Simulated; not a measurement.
Reaction (ligand exchange at the Si–C bond): `F[SiH2]C[SiH2]Cl` + `N[Si](F)(F)Cl` → `F[Si](F)(Cl)N[SiH2]Cl` + `C[SiH2]F`

Calculated with an electronic-structure code (gas phase, PBE0-D4/def2-TZVP geometries, no zero-point term in ΔE). CCSD(T)/CBS adds triple-zeta CCSD(T) − MP2 to the extrapolated MP2 energy (def2 sets, frozen cores). This one scheme is used for every species. DFT in def2-TZVPP. B3LYP here is the variant with VWN-RPA as its local correlation; programs differ in this. HSE06 is defined as in plane-wave codes. Each species was taken in one conformer, which may not be the lowest.

```tsv
level	ΔE (kJ/mol)	difference from CCSD(T)/CBS
LDA (SPW92)	-51.1	6.8
PBE-D4	-52.7	5.2
revPBE-D4	-54.4	3.5
BLYP-D4	-61.8	-3.9
r2SCAN-D4	-57.2	0.7
B97M-V	-59.4	-1.5
PBE0-D4	-53.9	4.0
B3LYP-D4	-61.9	-4.0
r2SCANh-D4	-57.2	0.7
r2SCAN0-D4	-57.3	0.6
HSE06-D4	-53.9	4.0
BHLYP-D4	-64.3	-6.4
CAM-B3LYP-D4	-62.4	-4.5
ωB97X-V	-57.5	0.4
B2PLYP	-60.0	-2.1
PBE-QIDH	-55.6	2.3
PBE	-50.8	7.1
revPBE	-50.3	7.6
BLYP	-58.2	-0.3
r2SCAN	-56.4	1.5
PBE0	-52.1	5.8
B3LYP	-59.0	-1.1
r2SCANh	-56.4	1.5
r2SCAN0	-56.4	1.5
HSE06	-52.1	5.8
CAM-B3LYP	-60.3	-2.4
LC-ωPBE	-52.9	5.0
RPA@PBE/def2-TZVPP	-59.2	-1.3
MP2/def2-SVP	-64.1	-6.2
CCSD/def2-SVP	-64.3	-6.4
HF/def2-TZVPP	-65.4	-7.5
MP2/def2-TZVPP	-59.1	-1.2
CCSD/def2-TZVPP	-59.3	-1.4
CCSD(T)/def2-TZVPP	-58.7	-0.8
HF/def2-QZVPP	-66.1	-8.2
MP2/def2-QZVPP	-58.9	-1.0
SCS-MP2/def2-QZVPP	-60.6	-2.7
HF/CBS(def2)	-66.2	-8.3
MP2/CBS(def2)	-58.3	-0.4
CCSD/CBS(def2)	-58.6	-0.7
CCSD(T)/CBS	-57.9	0
```

Largest T1 diagnostic among the species: 0.011.

From BLYP to BHLYP (50 % exact exchange), in def2-TZVPP and without D4, ΔE moves by −3.5 kJ/mol. Leaving LDA and LC-ωPBE aside and taking each functional with its dispersion term where it has one, the values spread over 11.6 kJ/mol, from BHLYP-D4 to PBE-D4.

CCSD(T)/CBS has its own doubt, a few kJ/mol and more with outer-core shells, so smaller differences from it don't rank the levels.

Wall times of runs on species here (7 to 11 atoms): revPBE-D4/def2-TZVPP single point (4 runs), 1.6 to 3.8 s each on 2 to 4 threads, plus one NVIDIA H100 GPU for one of the runs; PBE0-D4/def2-TZVP vibrational analysis (3 runs), 59 s to 3.3 min each on 2 to 4 threads, plus one NVIDIA H100 GPU for one of the runs. They ran on AMD EPYC 7R13 or Arm Neoverse V2 (where recorded). Some hosts and some GPUs were shared, and the program was a development build.
